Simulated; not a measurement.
Isolated molecules relaxed with PBE0-D4/def2-TZVP; ΔE leaves out vibrations. CBS: MP2 limit from def2 TZ/QZ plus the TZ coupled-cluster correction, frozen cores. This one scheme is used for every species. Functionals use def2-TZVPP. One conformer a species, not always the lowest.

Reaction (silylene formation by 1,1-elimination): `C[SiH2]N[SiH2]F` → `CN[SiH2]F` + `[SiH2]`

```csv
level,ΔE (kJ/mol)
PBE-D4,368.1
ωB97M-V,370.6
r2SCAN,392.9
SCS-MP2/def2-TZVPP,376.5
MP2/def2-QZVPP,398.3
SCS-MP2/def2-QZVPP,382.6
MP2/CBS(def2),401.6
CCSD/CBS(def2),372.0
```

Q: What does CCSD(T)/CBS give? (Best estimate.)

A: Computed: +376.2 kJ/mol. The listed levels differ from it by -8.1, -5.6, 16.7, 0.3, 22.1, 6.4, 25.4, -4.2 kJ/mol.

Largest T1 diagnostic among the species: 0.014.

From PBE to PBE0 (25 % exact exchange), in def2-TZVPP and without D4, ΔE moves by +13.4 kJ/mol. In def2-TZVPP, CCSD(T) changes the Hartree–Fock value by +12.4 kJ/mol (the triples alone add +4.2 kJ/mol) and MP2 changes it by +37.8 kJ/mol. The D4 term adds +14.2 kJ/mol with B3LYP and +7.9 kJ/mol with PBE0; it sums over pairs of atoms, weighted by their polarisabilities, and B3LYP, whose exchange is more repulsive, gets the larger term.

B3LYP here is the variant with VWN-RPA as its local correlation; programs differ in this.

CCSD(T)/CBS has its own doubt, a few kJ/mol and more with outer-core shells, so smaller differences from it don't rank the levels.

Wall-clock times of runs on species here (3 to 13 atoms): CCSD(T)/def2-QZVPP single point, 2.1 s on 2 threads; B97M-V/def2-TZVPP single point (2 runs), 0.65 to 9 s each on 2 threads; wB97M-V/def2-TZVPP single point (3 runs), 0.85 to 16 s each on 2 to 4 threads; PBE0-D4/def2-TZVP vibrational analysis (2 runs), 0.9 s to 3.2 min each on 2 threads. They ran on AMD EPYC 7R13 or Arm Neoverse V1 (where recorded). Some hosts were shared with other jobs. The program was a development build.
